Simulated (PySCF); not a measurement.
PySCF input file for AlH7O2Si2, SMILES [Al]([OH])([OH])[SiH2][SiH3], PBE/def2-TZVP. Geometry: TPSSh-D3(BJ)/def2-SVP. The structure was generated by enumeration; whether it is a known compound was not checked. One conformer was computed; it need not be the lowest.

```python
import numpy as np
from pyscf import gto, scf, dft, lo
from pyscf.data import radii
from pyscf.prop.polarizability import rks as pol

mol = gto.M(
    atom='''
    Si    2.44182813   -0.64573687    0.41825293
    Si    0.54579690   -0.73201413   -0.97095310
    Al   -1.27938725    0.48889325    0.05380182
    O    -1.38452792    2.16509178   -0.25450391
    O    -2.33624647   -0.37273979    1.08166079
    H     3.60038202   -1.38321499   -0.16147437
    H     2.12197738   -1.24036827    1.74826386
    H     2.84605846    0.77352267    0.63471061
    H     0.91590748   -0.14825246   -2.29501216
    H     0.19128862   -2.16719551   -1.18337096
    H    -2.01884566    2.80486671    0.08663922
    H    -3.08528908   -0.04527221    1.59136747
    ''',
    basis='def2-TZVP',
    charge=0,
    spin=0,
    max_memory=1600,
    verbose=4,
)
mf = dft.RKS(mol, xc='pbe').density_fit(auxbasis='def2-universal-jkfit')
mf.grids.level = 3
mf.conv_tol = 1e-10
mf.max_cycle = 100
mf.kernel()
mf.analyze()

# [left out here: the lines that compute and print the populations, bond orders and multipoles]
```

It prints:

```
PySCF version 2.14.0

[INPUT] verbose = 4
[INPUT] num. atoms = 12
[INPUT] num. electrons = 64
[INPUT] charge = 0
[INPUT] spin (= nelec alpha-beta = 2S) = 0
[INPUT] symmetry False subgroup None
[INPUT] Mole.unit = angstrom
[INPUT] Symbol           X                Y                Z      unit          X                Y                Z       unit  Magmom
[INPUT]  1 Si     2.441828130000  -0.645736870000   0.418252930000 AA    4.614386408959  -1.220265832834   0.790383488497 Bohr   0.0
[INPUT]  2 Si     0.545796900000  -0.732014130000  -0.970953100000 AA    1.031406660637  -1.383306225012  -1.834835438797 Bohr   0.0
[INPUT]  3 Al    -1.279387250000   0.488893250000   0.053801820000 AA   -2.417691509760   0.923874346649   0.101670704803 Bohr   0.0
[INPUT]  4 O     -1.384527920000   2.165091780000  -0.254503910000 AA   -2.616378580614   4.091430498747  -0.480942687531 Bohr   0.0
[INPUT]  5 O     -2.336246470000  -0.372739790000   1.081660790000 AA   -4.414865987782  -0.704376118828   2.044042652781 Bohr   0.0
[INPUT]  6 H      3.600382020000  -1.383214990000  -0.161474370000 AA    6.803735961608  -2.613897502493  -0.305142335437 Bohr   0.0
[INPUT]  7 H      2.121977380000  -1.240368270000   1.748263860000 AA    4.009956090722  -2.343956323901   3.303739888875 Bohr   0.0
[INPUT]  8 H      2.846058460000   0.773522670000   0.634710610000 AA    5.378271023901   1.461745997442   1.199429221256 Bohr   0.0
[INPUT]  9 H      0.915907480000  -0.148252460000  -2.295012160000 AA    1.730814292641  -0.280156546693  -4.336944434946 Bohr   0.0
[INPUT] 10 H      0.191288620000  -2.167195510000  -1.183370960000 AA    0.361483102546  -4.095405972287  -2.236247018164 Bohr   0.0
[INPUT] 11 H     -2.018845660000   2.804866710000   0.086639220000 AA   -3.815065385167   5.300429897810   0.163724397446 Bohr   0.0
[INPUT] 12 H     -3.085289080000  -0.045272210000   1.591367470000 AA   -5.830351376311  -0.085552077954   3.007248681842 Bohr   0.0

nuclear repulsion = 321.921390499993
number of shells = 89
number of NR pGTOs = 337
number of NR cGTOs = 215
basis = def2-TZVP
ecp = {}


[settings echo left out]
init E= -975.598940462395
  HOMO = -0.287186569868275  LUMO = -0.0968043346436618  gap/eV = 5.18056
cycle= 1 E= -975.365815104266  delta_E= 0.233  |g|= 1.31  |ddm|= 2.69
  HOMO = -0.045010695875289  LUMO = -0.0173526652274328  gap/eV = 0.75261
cycle= 2 E= -973.517000754587  delta_E= 1.85  |g|= 3.12  |ddm|= 2.59
  HOMO = -0.224311064405562  LUMO = -0.0537253073581772  gap/eV = 4.64187
cycle= 3 E= -975.658620378423  delta_E= -2.14  |g|= 0.221  |ddm|=  2.2
  HOMO = -0.263105446161513  LUMO = -0.0705010891654853  gap/eV = 5.24103
cycle= 4 E= -975.670364665975  delta_E= -0.0117  |g|= 0.102  |ddm|= 0.333
  HOMO = -0.244582981889085  LUMO = -0.0599391450290397  gap/eV = 5.02441
cycle= 5 E= -975.673768871341  delta_E= -0.0034  |g|= 0.0319  |ddm|= 0.145
  HOMO = -0.24692840180146  LUMO = -0.061294180123053  gap/eV = 5.05136
cycle= 6 E= -975.674033886609  delta_E= -0.000265  |g|= 0.00633  |ddm|= 0.0313
  HOMO = -0.246611025583473  LUMO = -0.0612529438216978  gap/eV = 5.04385
cycle= 7 E= -975.674043889481  delta_E= -1e-05  |g|= 0.0016  |ddm|= 0.0062
  HOMO = -0.246627220937291  LUMO = -0.0612292117565835  gap/eV = 5.04494
cycle= 8 E= -975.674044551561  delta_E= -6.62e-07  |g|= 0.000481  |ddm|= 0.00162
  HOMO = -0.246640005565973  LUMO = -0.0612425151533573  gap/eV = 5.04492
cycle= 9 E= -975.674044601509  delta_E= -4.99e-08  |g|= 0.000275  |ddm|= 0.000467
  HOMO = -0.246651069824214  LUMO = -0.0612506740202818  gap/eV = 5.04500
cycle= 10 E= -975.674044610899  delta_E= -9.39e-09  |g|= 0.000133  |ddm|= 0.000195
  HOMO = -0.246647597045354  LUMO = -0.0612476306140778  gap/eV = 5.04499
cycle= 11 E= -975.674044615454  delta_E= -4.56e-09  |g|= 2.72e-05  |ddm|= 0.00012
  HOMO = -0.246644707995138  LUMO = -0.0612459893460583  gap/eV = 5.04496
cycle= 12 E= -975.674044615692  delta_E= -2.39e-10  |g|= 2.01e-06  |ddm|= 2.83e-05
  HOMO = -0.246644585129153  LUMO = -0.0612458494622733  gap/eV = 5.04496
cycle= 13 E= -975.674044615695  delta_E= -2.5e-12  |g|= 1.6e-06  |ddm|= 3.25e-06
  HOMO = -0.24664485622415  LUMO = -0.0612461189504599  gap/eV = 5.04496
Extra cycle  E= -975.674044615692  delta_E= 2.73e-12  |g|= 2.24e-06  |ddm|= 3.84e-06
converged SCF energy = -975.674044615692
**** SCF Summaries ****
Total Energy =                        -975.674044615692196
Nuclear Repulsion Energy =             321.921390499993208
One-electron Energy =                -1994.246475561931220
Two-electron Energy =                  696.651040446245815
Two-electron Coulomb Energy =          776.384495943300408
DFT Exchange-Correlation Energy =      -79.733455497054535
HOMO-LUMO gap [eV] =                     5.044956607574954
**** MO energy ****
MO #1   energy= -65.3941183762353  occ= 2
MO #2   energy= -65.3894125172631  occ= 2
MO #3   energy= -55.3698767336441  occ= 2
MO #4   energy= -18.7374995607521  occ= 2
MO #5   energy= -18.7374939628746  occ= 2
[...]
pop of  1 Si 3pz          0.92381
pop of  1 Si 4px          0.00455
pop of  1 Si 4py          0.00547
pop of  1 Si 4pz          0.00525
pop of  1 Si 5px          0.00036
pop of  1 Si 5py          0.00036
pop of  1 Si 5pz          0.00024
pop of  1 Si 6px          0.00004
pop of  1 Si 6py          0.00007
pop of  1 Si 6pz          0.00006
pop of  1 Si 3dxy         0.00348
pop of  1 Si 3dyz         0.00458
pop of  1 Si 3dz^2        0.00284
pop of  1 Si 3dxz         0.00487
pop of  1 Si 3dx2-y2      0.00374
pop of  1 Si 4dxy         0.00057
pop of  1 Si 4dyz         0.00088
pop of  1 Si 4dz^2        0.00175
pop of  1 Si 4dxz         0.00068
pop of  1 Si 4dx2-y2      0.00148
pop of  1 Si 4f-3         0.00059
pop of  1 Si 4f-2         0.00035
pop of  1 Si 4f-1         0.00045
pop of  1 Si 4f+0         0.00031
pop of  1 Si 4f+1         0.00033
pop of  1 Si 4f+2         0.00053
pop of  1 Si 4f+3         0.00043
pop of  2 Al 1s           1.99997
pop of  2 Al 2s           1.99936
pop of  2 Al 3s           0.77562
pop of  2 Al 4s           0.00481
pop of  2 Al 5s           0.00027
pop of  2 Al 2px          1.99972
pop of  2 Al 2py          1.99975
pop of  2 Al 2pz          1.99971
pop of  2 Al 3px          0.45511
pop of  2 Al 3py          0.40243
pop of  2 Al 3pz          0.37176
pop of  2 Al 4px          0.00563
pop of  2 Al 4py          0.00819
pop of  2 Al 4pz          0.00446
pop of  2 Al 5px          0.00058
pop of  2 Al 5py          0.00042
pop of  2 Al 5pz          0.00042
pop of  2 Al 6px          0.00023
pop of  2 Al 6py          0.00062
pop of  2 Al 6pz          0.00026
pop of  2 Al 3dxy         0.01196
pop of  2 Al 3dyz         0.01147
pop of  2 Al 3dz^2        0.00815
pop of  2 Al 3dxz         0.00324
pop of  2 Al 3dx2-y2      0.00722
pop of  2 Al 4dxy         0.00122
pop of  2 Al 4dyz         0.00083
pop of  2 Al 4dz^2        0.00059
pop of  2 Al 4dxz         0.00089
pop of  2 Al 4dx2-y2      0.00168
pop of  2 Al 4f-3         0.00076
pop of  2 Al 4f-2         0.00066
pop of  2 Al 4f-1         0.00030
pop of  2 Al 4f+0         0.00049
pop of  2 Al 4f+1         0.00068
pop of  2 Al 4f+2         0.00089
pop of  2 Al 4f+3         0.00073
pop of  3 O 1s            1.99993
pop of  3 O 2s            1.63145
pop of  3 O 3s            0.00274
pop of  3 O 4s            0.00072
pop of  3 O 5s            0.00010
pop of  3 O 2px           1.69341
pop of  3 O 2py           1.59580
pop of  3 O 2pz           1.79968
pop of  3 O 3px           0.00440
pop of  3 O 3py           0.00456
pop of  3 O 3pz           0.00502
pop of  3 O 4px           0.00020
pop of  3 O 4py           0.00092
pop of  3 O 4pz           0.00023
pop of  3 O 3dxy          0.00187
pop of  3 O 3dyz          0.00124
pop of  3 O 3dz^2         0.00138
pop of  3 O 3dxz          0.00181
pop of  3 O 3dx2-y2       0.00168
pop of  3 O 4dxy          0.00013
pop of  3 O 4dyz          0.00016
pop of  3 O 4dz^2         0.00016
pop of  3 O 4dxz          0.00015
pop of  3 O 4dx2-y2       0.00031
pop of  3 O 4f-3          0.00028
pop of  3 O 4f-2          0.00020
pop of  3 O 4f-1          0.00011
pop of  3 O 4f+0          0.00016
pop of  3 O 4f+1          0.00005
pop of  3 O 4f+2          0.00006
pop of  3 O 4f+3          0.00024
pop of  4 O 1s            1.99993
pop of  4 O 2s            1.63151
pop of  4 O 3s            0.00273
pop of  4 O 4s            0.00072
pop of  4 O 5s            0.00010
pop of  4 O 2px           1.58074
pop of  4 O 2py           1.80977
pop of  4 O 2pz           1.69822
pop of  4 O 3px           0.00425
pop of  4 O 3py           0.00482
pop of  4 O 3pz           0.00489
pop of  4 O 4px           0.00038
pop of  4 O 4py           0.00058
pop of  4 O 4pz           0.00040
pop of  4 O 3dxy          0.00246
pop of  4 O 3dyz          0.00198
pop of  4 O 3dz^2         0.00056
pop of  4 O 3dxz          0.00176
pop of  4 O 3dx2-y2       0.00122
pop of  4 O 4dxy          0.00025
pop of  4 O 4dyz          0.00022
pop of  4 O 4dz^2         0.00011
pop of  4 O 4dxz          0.00021
pop of  4 O 4dx2-y2       0.00012
pop of  4 O 4f-3          0.00013
pop of  4 O 4f-2          0.00030
pop of  4 O 4f-1          0.00001
pop of  4 O 4f+0          0.00014
pop of  4 O 4f+1          0.00022
pop of  4 O 4f+2          0.00026
pop of  4 O 4f+3          0.00005
pop of  5 H 1s            1.05212
pop of  5 H 2s            0.00324
pop of  5 H 3s            0.00043
pop of  5 H 2px           0.00175
pop of  5 H 2py           0.00073
pop of  5 H 2pz           0.00049
pop of  6 H 1s            1.05555
pop of  6 H 2s            0.00303
pop of  6 H 3s            0.00047
pop of  6 H 2px           0.00015
pop of  6 H 2py           0.00049
pop of  6 H 2pz           0.00237
pop of  7 H 1s            1.05518
pop of  7 H 2s            0.00304
pop of  7 H 3s            0.00047
pop of  7 H 2px           0.00024
pop of  7 H 2py           0.00270
pop of  7 H 2pz           0.00007
pop of  8 H 1s            1.03512
pop of  8 H 2s            0.00299
pop of  8 H 3s            0.00040
pop of  8 H 2px           0.00018
pop of  8 H 2py           0.00039
pop of  8 H 2pz           0.00199
pop of  9 H 1s            1.03519
pop of  9 H 2s            0.00299
pop of  9 H 3s            0.00040
pop of  9 H 2px           0.00015
pop of  9 H 2py           0.00236
pop of  9 H 2pz           0.00006
pop of  10 H 1s           0.64154
pop of  10 H 2s           0.00566
pop of  10 H 3s           0.00607
pop of  10 H 2px          0.00125
pop of  10 H 2py          0.00092
pop of  10 H 2pz          0.00150
pop of  11 H 1s           0.64157
pop of  11 H 2s           0.00567
pop of  11 H 3s           0.00607
pop of  11 H 2px          0.00091
pop of  11 H 2py          0.00156
pop of  11 H 2pz          0.00119
 [note: PySCF takes these on meta-Lowdin orbitals]
 ** Mulliken atomic charges  **
charge of    0Si =      0.19024
charge of    1Si =     -0.03231
charge of    2Al =      0.91895
charge of    3O =     -0.74918
charge of    4O =     -0.74906
charge of    5H =     -0.05875
charge of    6H =     -0.06204
charge of    7H =     -0.06169
charge of    8H =     -0.04108
charge of    9H =     -0.04116
charge of   10H =      0.34306
charge of   11H =      0.34302
Dipole moment(X, Y, Z, Debye): -1.91306,  1.17586,  0.87887
Mulliken charges [ 0.0049 -0.0842  0.5372 -0.5042 -0.504  -0.0136 -0.0115 -0.011  -0.0076
 -0.0074  0.3007  0.3007] spin [0. 0. 0. 0. 0. 0. 0. 0. 0. 0. 0. 0.]
lowdin charges [ 0.0908  0.0319 -0.1587 -0.1142 -0.1142 -0.0286 -0.0261 -0.0258 -0.0018
 -0.0018  0.1742  0.1742] spin [0. 0. 0. 0. 0. 0. 0. 0. 0. 0. 0. 0.]
meta_lowdin charges [ 0.1902 -0.0323  0.919  -0.7492 -0.7491 -0.0588 -0.062  -0.0617 -0.0411
 -0.0412  0.3431  0.343 ] spin [0. 0. 0. 0. 0. 0. 0. 0. 0. 0. 0. 0.]
IAO charges [ 0.2758 -0.0268  1.0141 -0.7946 -0.7945 -0.0849 -0.0893 -0.089  -0.064
 -0.0641  0.3586  0.3586] spin [0. 0. 0. 0. 0. 0. 0. 0. 0. 0. 0. 0.]
bond order Si1-Si2: Mayer 0.979, Wiberg (Lowdin) 1.180
bond order Si1-Al3: Mayer 0.047, Wiberg (Lowdin) 0.149
bond order Si2-Al3: Mayer 0.905, Wiberg (Lowdin) 1.070
bond order Al3-O4: Mayer 1.239, Wiberg (Lowdin) 1.724
bond order Al3-O5: Mayer 1.239, Wiberg (Lowdin) 1.724
bond order Si1-H6: Mayer 0.934, Wiberg (Lowdin) 0.956
bond order Si1-H7: Mayer 0.937, Wiberg (Lowdin) 0.958
bond order Si1-H8: Mayer 0.937, Wiberg (Lowdin) 0.958
bond order Si2-H9: Mayer 0.919, Wiberg (Lowdin) 0.902
bond order Si2-H10: Mayer 0.920, Wiberg (Lowdin) 0.902
bond order Al3-H11: Mayer 0.030, Wiberg (Lowdin) 0.109
bond order O4-H11: Mayer 0.887, Wiberg (Lowdin) 1.023
bond order Al3-H12: Mayer 0.030, Wiberg (Lowdin) 0.109
bond order O5-H12: Mayer 0.887, Wiberg (Lowdin) 1.023
dipole / D [-1.9131  1.1759  0.8789] traceless quadrupole (Buckingham) / D A [[ 6.182  -7.9961 -3.9171]
 [-7.9961 -3.9012  5.2724]
 [-3.9171  5.2724 -2.2808]]
ESP charges [ 0.1027  0.0381  0.8098 -0.7833 -0.7839 -0.0382 -0.0435 -0.0422 -0.0495
 -0.0479  0.4186  0.4194]
Isotropic polarizability 97.6197187868
Polarizability anisotropy 28.191383809
```

Self-consistency was reached. The printed polarizability anisotropy (bohr³) uses only the diagonal of the tensor, so it depends on the molecule's orientation. The off-diagonal elements are not zero here (xy -9.97, xz 2.70, yz 1.28 bohr³), and the rotationally invariant anisotropy is larger.

Cost: around 139 core-seconds (rough).
